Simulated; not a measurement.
Isolated molecules relaxed with PBE0-D4/def2-TZVP; ΔE leaves out vibrations. CCSD(T)/CBS is the MP2 limit (def2-TZVPP, def2-QZVPP) plus CCSD(T) − MP2 in def2-TZVPP, frozen cores. For Se outer-core shells are correlated without core-valence functions, which leaves a few kJ/mol of doubt a bond. Scalar relativity is left out up to krypton. Each species was taken in one conformer, which may not be the lowest.

Consider the formal exchange of groups at the Se–Al bond: `[CH3][AlH][Se]C` + `N#CCCl` → `C[Se]CC#N` + `[CH3][AlH][Cl]`.

| species | HF/def2-QZVPP energy (Eh) |
| --- | --- |
| `[CH3][AlH][Se]C` | -2721.71247 |
| `N#CCCl` | -590.91242 |
| `C[Se]CC#N` | -2570.91363 |
| `[CH3][AlH][Cl]` | -741.74926 |

(1) Work out ΔE.

Largest T1 diagnostic among the species: 0.012.

Answers

(1) ΔE = (-2570.91363) + (-741.74926) − (-2721.71247) − (-590.91242) = -0.03800 Eh = -1.03 eV. CCSD(T)/CBS gives -0.99 eV.

From PBE to PBE0 (25 % exact exchange), in def2-TZVPP and without D4, ΔE moves by −0.03 eV.

Wall times of runs on species here: CCSD(T)/def2-TZVPP single point (4 runs), 9.5 s to 4.2 min each. They ran on 2 to 4 threads of Arm Neoverse V1 or Intel Xeon Platinum 8488C (where recorded). Some shared hosts; development build.
